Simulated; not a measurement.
Consider the redistribution: `[OH][GaH][SeH]` + `O=C(O)O[SiH3]` → `O=C([SeH])O[SiH3]` + `[OH][GaH][OH]`.

Computed with an electronic-structure code on PBE0-D4/def2-TZVP structures; ΔE is electronic, products minus reactants. CCSD(T)/CBS is the MP2 limit (def2-TZVPP, def2-QZVPP) plus CCSD(T) − MP2 in def2-TZVPP, frozen cores. Functionals use def2-TZVPP. B3LYP here is the variant with VWN-RPA as its local correlation; programs differ in this. For Ga, Se outer-core shells are correlated without core-valence functions, which leaves a few kJ/mol of doubt a bond. Scalar relativity is left out up to krypton. Each species was taken in one conformer, which may not be the lowest.

CCSD(T)/CBS gives +67.3 kJ/mol.

Another level gave +67.7 kJ/mol. Which?
A. B3LYP-D4/def2-TZVPP
B. r2SCAN/def2-TZVPP
C. PBE0/def2-TZVPP
D. HF/def2-TZVPP

A. B3LYP-D4 67.7, r2SCAN 72.9, HF/def2-TZVPP 100.3, PBE0 82.5 kJ/mol.

Largest T1 diagnostic among the species: 0.015.

In def2-TZVPP, CCSD(T) changes the Hartree–Fock value by −33.2 kJ/mol (the triples alone add −5.1 kJ/mol) and MP2 changes it by −39.5 kJ/mol. From PBE to PBE0 (25 % exact exchange), in def2-TZVPP and without D4, ΔE moves by +13.4 kJ/mol.

CCSD(T)/CBS has its own doubt, a few kJ/mol and more with outer-core shells, so smaller differences from it don't rank the levels.

Wall times of runs on species here (6 to 9 atoms): PBE0-D4/def2-TZVPP single point (4 runs), 1.1 to 5.5 s each; MP2/def2-QZVPP single point (4 runs), 5.5 to 38 s each; PBE0-D4/def2-TZVP relaxation (4 runs), 10 to 65 s each; CCSD(T)/def2-TZVPP single point (4 runs), 15 s to 5.8 min each. They ran on 2 to 4 threads of various Arm Neoverse processors. The hosts were shared with other jobs. The program was a development build.
